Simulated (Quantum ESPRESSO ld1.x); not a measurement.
Values are calculated unless marked as measured or tabulated.
Problem. The aim is neutral astatine in [Hg] 6p5. What will ld1.x (Quantum ESPRESSO 7.5) do with this input?

```
 &input
    zed=85.0,
    iswitch=1,
    rel=1,
    dft='PZ',
    config='[Hg] 6p5 6p5',
    prefix='ld1',
    max_out_wfc=37,
    file_charge='ld1.rho',
 /
```

Solution. Refused. The program stops in el_config with "wavefunction 6P found too many times": a shell may stand twice only as spin up and down (lsd = 1) or as its two j (rel = 2, l > 0), within their capacities.

Output (excerpt):

```
     Program LD1 v.7.5 starts

 %%%%%%%%%%%%%%%%%%%%%%%%%%%%%%%%%%%%%%%%%%%%%%%%%%%%%%%%%%%%%%%%%%%%%%%%%%%%%%
     Error in routine el_config (16):
     wavefunction 6P found too many times
 %%%%%%%%%%%%%%%%%%%%%%%%%%%%%%%%%%%%%%%%%%%%%%%%%%%%%%%%%%%%%%%%%%%%%%%%%%%%%%

     stopping ...
```

Run on one thread of a shared host, so times are rough (Intel(R) Xeon(R) Processor @ 2.60GHz): 0.49 s of CPU time, 0.52 s wall, peak memory 26 MiB.
